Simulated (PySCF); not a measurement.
# Correlation energy of Rn²⁺ (radon, charge +2)

[Xe] 4f14 5d10 6s2 6p3 7s1, high-spin 5S determinant (an excited configuration). Computed with PySCF 2.14 in aug-cc-pVQZ-PP with ECP60MDF (7s7p5d3f2g, 92 functions), with a scalar-relativistic core potential. Frozen: 5s2 5p6 5d10; 6 electrons correlated.

```
  level  correlation energy (mhartree)
   CCSD                         -87.69
    (T)                          -2.76
CCSD(T)                         -90.45
```

Diagnostics: T1 = 0.0080, D1 = 0.0271, largest double amplitude 0.033.

Question: Is a single reference adequate?

Answer: Yes, within this model without spin-orbit coupling: T1 lies below 0.03 and no double amplitude reaches 0.07.

Spin-orbit coupling is strong in this species, so the high-spin LS determinant is a model state.
